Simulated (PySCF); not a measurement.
Spectrum to structure. Method: PySCF, TDDFT CAM-B3LYP/def2-SVPD, vertical, gas phase, core orbitals frozen in the response. Geometries: GFN2-xTB, one conformer each.

| state | λ (nm) | f |
| --- | --- | --- |
| S1 | 231.8 | 0.0071 |
| S2 | 229.7 | 0.038 |
| S3 | 209.0 | 0.084 |
| S4 | 197.0 | 0.068 |
| S5 | 194.1 | 0.099 |
| S6 | 191.2 | 0.014 |
| S7 | 185.1 | 0.018 |
| S8 | 179.4 | 0.081 |

Orbital energies (eV): HOMO-3 -10.40, HOMO-2 -9.58, HOMO-1 -9.47, HOMO -8.20, LUMO 0.70, LUMO+1 0.74, LUMO+2 0.91.

Problem. Which structure fits?
A. `C=C[C@H](CF)OCF`
B. `C=C[C@H](OC)C(F)F`
C. `C#CP(C=C)C(=O)OC`

Solution. C. Its S1, at 5.35 eV, is the lowest among the candidates; the nearest of the others has S1 at 7.36 eV. S1 is HOMO→LUMO+2 (45%), HOMO→LUMO+1 (30%). Löwdin shares by element: HOMO phosphorus 35%, carbon 33% or more (atoms not listed hold the other 31%); LUMO carbon 30% or more, phosphorus 25%, oxygen 14% or more (atoms not listed hold the other 31%). At the same level the other candidates give, for their lowest levels:
- `C=C[C@H](OC)C(F)F`: 168 nm (f 0.151); 162 nm (f 0.019); 161 nm (f 0.240); 158 nm (f 0.062); 149 nm (f 0.037); T1 4.52 eV; HOMO -9.17, LUMO 1.13 eV
- `C=C[C@H](CF)OCF`: 167 nm (f 0.297); 159 nm (f 0.031); 156 nm (f 0.122); 153 nm (f 0.017); 148 nm (f 0.051); T1 4.49 eV; HOMO -9.36, LUMO 0.95 eV

Conformer computed: `[CH:1]#[C:2][P:3]([CH:4]=[CH2:5])[C:6](=[O:7])[O:8][CH3:9]`: C2–P3–C4–C5 -33°, C2–P3–C6–O7 -137°, P3–C6–O8–C9 176°.
Triplets come from the Tamm–Dancoff approximation.

Run times: 3 timed runs behind this (TDDFT CAM-B3LYP/def2-SVPD; inputs of 16 atoms) took 47 s to 1.8 min of wall time each, on one thread of Arm Neoverse N1 or Intel Xeon 6975P-C. The hosts were shared with other jobs, which can slow a run.
